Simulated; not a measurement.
Program: an electronic-structure code. Geometries: PBE0-D4/def2-TZVP. ΔE: electronic, gas phase. CCSD(T)/CBS is the MP2 limit (def2-TZVPP, def2-QZVPP) plus CCSD(T) − MP2 in def2-TZVPP, frozen cores. This one scheme is used for every species. DFT in def2-TZVPP. B3LYP here is the variant with VWN-RPA as its local correlation; programs differ in this. Each species was taken in one conformer, which may not be the lowest.

Reaction (cleavage of the Si–B bond): `B[SiH](C)CO` + H–F → `C[SiH](F)CO` + BH₃

CCSD(T)/CBS gives -161.5 kJ/mol.

(1) Another level gave -167.1 kJ/mol. Which?
A. PBE-D4/def2-TZVPP
B. PBE0/def2-TZVPP
C. CCSD(T)/def2-TZVPP
D. B3LYP-D4/def2-TZVPP

Largest T1 diagnostic among the species: 0.011.

Results:

(1) D. B3LYP-D4 -167.1, PBE-D4 -142.9, PBE0 -153.6, CCSD(T)/def2-TZVPP -162.0 kJ/mol.

In def2-TZVPP, CCSD(T) changes the Hartree–Fock value by +34.3 kJ/mol (the triples alone add +4.3 kJ/mol) and MP2 changes it by +28.9 kJ/mol. From PBE to PBE0 (25 % exact exchange), in def2-TZVPP and without D4, ΔE moves by −6.3 kJ/mol.

CCSD(T)/CBS has its own doubt, a few kJ/mol and more with outer-core shells, so smaller differences from it don't rank the levels.

Wall-clock times of runs on species here (2 to 14 atoms): PBE-D4/def2-TZVPP single point (4 runs), 0.2 to 2.6 s each; CCSD(T)/def2-TZVPP single point (4 runs), 0.25 s to 3.6 min each. They ran on 2 to 4 threads of AMD EPYC 9B14 or Arm Neoverse V1 (where recorded). Some hosts were shared with other jobs. The program was a development build.
